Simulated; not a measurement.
Computed with an electronic-structure code on PBE0-D4/def2-TZVP structures; ΔE is electronic, products minus reactants. CCSD(T)/CBS is the MP2 limit (def2-TZVPP, def2-QZVPP) plus CCSD(T) − MP2 in def2-TZVPP, frozen cores. Functionals use def2-TZVPP. B3LYP here is the variant with VWN-RPA as its local correlation; programs differ in this. def2 core potentials past Kr. For Cd outer-core shells are correlated without core-valence functions, which leaves a few kJ/mol of doubt a bond. Each species was taken in one conformer, which may not be the lowest.

Reaction (substitution at a C–Si bond): `C[SiH](N)[SiH2]N` + `[OH][Cd][OH]` → `C[O][Cd][OH]` + `N[SiH2][SiH2]N`

| level | ΔE (kcal/mol) | difference from CCSD(T)/CBS |
| --- | --- | --- |
| PBE-D4 | 25.2 | -1.8 |
| r2SCAN-D4 | 25.7 | -1.3 |
| PBE0-D4 | 25.8 | -1.2 |
| B3LYP-D4 | 24.4 | -2.6 |
| ωB97X-V | 24.7 | -2.3 |
| ωB97M-V | 26.1 | -0.9 |
| B2PLYP | 24.7 | -2.3 |
| PBE | 24.6 | -2.4 |
| r2SCAN | 25.5 | -1.5 |
| PBE0 | 25.2 | -1.8 |
| B3LYP | 23.4 | -3.6 |
| HF/def2-TZVPP | 21.6 | -5.4 |
| MP2/def2-TZVPP | 27.4 | 0.4 |
| SCS-MP2/def2-TZVPP | 25.4 | -1.6 |
| CCSD/def2-TZVPP | 25.2 | -1.8 |
| CCSD(T)/def2-TZVPP | 25.4 | -1.6 |
| HF/def2-QZVPP | 21.7 | -5.3 |
| MP2/def2-QZVPP | 28.4 | 1.4 |
| SCS-MP2/def2-QZVPP | 26.3 | -0.7 |
| HF/CBS(def2) | 21.8 | -5.2 |
| MP2/CBS(def2) | 29.0 | 2.0 |
| CCSD/CBS(def2) | 26.7 | -0.3 |
| CCSD(T)/CBS | 27.0 | 0 |

Largest T1 diagnostic among the species: 0.017.

In def2-TZVPP, CCSD(T) changes the Hartree–Fock value by +3.9 kcal/mol (the triples alone add +0.3 kcal/mol) and MP2 changes it by +5.9 kcal/mol. The D4 term adds +1.0 kcal/mol with B3LYP and +0.6 kcal/mol with PBE0; it sums over pairs of atoms, weighted by their polarisabilities, and B3LYP, whose exchange is more repulsive, gets the larger term.

CCSD(T)/CBS has its own doubt, a few kJ/mol and more with outer-core shells, so smaller differences from it don't rank the levels.

Wall times of runs on species here (5 to 15 atoms): PBE-D4/def2-TZVPP single point (4 runs), 0.5 to 3.4 s each on 2 to 4 threads, plus one NVIDIA H100 GPU for one of the runs; PBE0-D4/def2-TZVP vibrational analysis (3 runs), 11 to 68 s each on 4 threads. They ran on various AMD EPYC, Arm Neoverse and Intel Xeon processors. The hosts and some GPUs were shared, so the times are rough. The program was a development build.
